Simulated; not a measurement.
Consider the ligand exchange at the Si–Cl bond: `Cl[SiH2][CH2][GeH3]` + H–F → `F[SiH2][CH2][GeH3]` + HCl.

Isolated molecules relaxed with PBE0-D4/def2-TZVP; ΔE leaves out vibrations. CBS: MP2 limit from def2 TZ/QZ plus the TZ coupled-cluster correction, frozen cores. This one scheme is used for every species. DFT in def2-TZVPP. For Ge outer-core shells are correlated without core-valence functions, which leaves a few kJ/mol of doubt a bond. Scalar relativity is left out up to krypton. One conformer a species, not always the lowest.

Q: Is it downhill or uphill in electronic energy at CCSD(T)/CBS, and by how much? (Best estimate.)

A: Computed: Downhill: ΔE = -33.9 kJ/mol.

Q: What do these levels give: LDA (SPW92), PBE-D4, ωB97M-V, B2PLYP, r2SCAN, SCS-MP2/def2-QZVPP? (An estimate is asked.)

A: The calculation gave: LDA (SPW92) -33.1, PBE-D4 -28.8, ωB97M-V -37.0, B2PLYP -41.4, r2SCAN -38.0, SCS-MP2/def2-QZVPP -36.9 kJ/mol.

Largest T1 diagnostic among the species: 0.011.

Leaving LDA and LC-ωPBE aside and taking each functional with its dispersion term where it has one, the values, not all of them listed here, spread over 18.8 kJ/mol, from CAM-B3LYP-D4 to revPBE-D4. The D4 term adds +6.0 kJ/mol with B3LYP and +3.3 kJ/mol with PBE0; it sums over pairs of atoms, weighted by their polarisabilities, and B3LYP, whose exchange is more repulsive, gets the larger term. In def2-TZVPP, CCSD(T) changes the Hartree–Fock value by +11.2 kJ/mol (the triples alone add +2.4 kJ/mol) and MP2 changes it by +16.7 kJ/mol.

B3LYP here is the variant with VWN-RPA as its local correlation; programs differ in this.

Wall times of runs on species here (2 to 11 atoms): revPBE-D4/def2-TZVPP single point (4 runs), 0.15 to 1.9 s each; CAM-B3LYP-D4/def2-TZVPP single point (4 runs), 0.2 to 3.2 s each; wB97M-V/def2-TZVPP single point (4 runs), 0.55 to 10 s each; PBE0-D4/def2-TZVP vibrational analysis (4 runs), 1.2 s to 2.2 min each. They ran on 2 to 4 threads of Intel Xeon 6975P-C (where recorded). Some hosts were shared, and the program was a development build.
